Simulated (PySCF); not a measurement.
Field gradients at the hydrogen positions

In(SMe2)H3, C2H9InS.
Cartesian coordinates in Å at the PBE0-D3(BJ)/def2-SVP level; atoms count from 1:
```
atom  x, y, z in Å
In1    0.477    0.733   -2.031
S2     0.425    0.631    0.719
C3     0.963   -1.075    0.958
C4    -1.354    0.451    0.958
H5     0.464   -1.741    0.239
H6     0.759   -1.392    1.990
H7     2.046   -1.096    0.779
H8    -1.770   -0.271    0.240
H9    -1.566    0.138    1.990
H10   -1.802    1.438    0.780
H11    2.201    0.671   -2.245
H12   -0.390    2.228   -2.216
H13   -0.421   -0.767   -2.138
```

Level: PBE0/pcSseg-1 (def2-TZVP on In) (PySCF, non-relativistic but for the core potentials past Kr); Q(2H) = 0.00286 b; rigid geometry, the same for H and D, with no vibrational averaging.

Task: Rank these positions by the coupling χzz of a deuteron there, largest first.
A. H6 (hydrogen on carbon)
B. H8 (hydrogen on carbon)
C. H12 (hydrogen on indium)

Result: A (195 kHz), B (191 kHz), C (62 kHz).

Task: Tabulate Vzz, the asymmetry η and χzz = 234.96 MHz × Q × Vzz for every hydrogen position.

Result: 
```csv
atom,bonded to,bond length (Å),Vzz (au),η,χzz (kHz)
H5,C3,1.100,0.2843,0.04,191
H6,C3,1.099,0.2907,0.05,195
H7,C3,1.098,0.2905,0.06,195
H8,C4,1.100,0.2844,0.04,191
H9,C4,1.099,0.2907,0.05,195
H10,C4,1.098,0.2903,0.06,195
H11,In1,1.739,0.0914,0.07,61
H12,In1,1.738,0.0916,0.07,62
H13,In1,1.751,0.0881,0.09,59
```

Task: Average by the element that carries the hydrogen.

Result: on C: 194 kHz over 6 positions, mean bond length 1.099 Å; on In: 61 kHz over 3 positions, mean bond length 1.743 Å.

Task: A static deuteron (I = 1) shows a doublet split by (3/2)χ, (3/4)χ(1 + η) and (3/4)χ(1 − η) with the field along z, y and x of the gradient. What are these for H7?

Result: With |χ| = 195.2 kHz and η = 0.058: 293, 155 and 138 kHz, to first order and without motion.

Isolated species at its PBE0-D3(BJ)/def2-SVP geometry, gas phase. Atoms past krypton carry effective core potentials; spin–orbit coupling is left out. With so small a basis the couplings can be 20 % off.

These values come from a run that also computed NMR shieldings. Hardware: one thread, Arm Neoverse V2 (aarch64), no GPU, shared host with 32 logical CPUs at a one-minute load of 12. Cost: 16 s wall (with the writing of density and orbital grids), 0.94 GiB resident at most.
